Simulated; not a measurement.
Task: These are the eigenvalues of the occupied orbitals of an atom or ion with whole-number occupations (Ry). All-electron calculation, Dirac Kohn-Sham, PBE, spin-unpolarised, spherical densities, point nucleus. Program: a radial shooting solver on a logarithmic mesh with Libxc functionals.

1s1/2: -11308.19
2s1/2: -2209.411
2p1/2: -2135.956
2p3/2: -1632.761
3s1/2: -577.2008
3p1/2: -544.2216
3p3/2: -424.8636
3d3/2: -375.8836
3d5/2: -353.5822
4s1/2: -156.6876
4p1/2: -141.4323
4p3/2: -108.6015
4d3/2: -85.41244
4d5/2: -79.71041
4f5/2: -49.15667
4f7/2: -47.54514
5s1/2: -37.08092
5p1/2: -30.70786
5p3/2: -21.99100
5d3/2: -12.89276
5d5/2: -11.62140
6s1/2: -5.77053
6p1/2: -3.83887
6p3/2: -2.47790
5f5/2: -1.53463
5f7/2: -1.33971
7s1/2: -0.84324

Which element is it, and in what charge state? The configuration may be excited. Open shells, if any, are shared by 2j + 1.

Result: Z = 103, lawrencium, charge +1: Lr+ in [Rn] 5f14 7s2. The list shows which subshells hold electrons but not how many an open one holds; the 1s level, -5654.1 hartree, gives Z - s = 106.3 by -(Z - s)^2/2, which with screening and relativity narrows Z to a few neighbours, and the depths of the outer levels then fix element, charge and occupations together.

The calculation behind this needed 0.33 s (wall time) on one thread (processor not recorded).
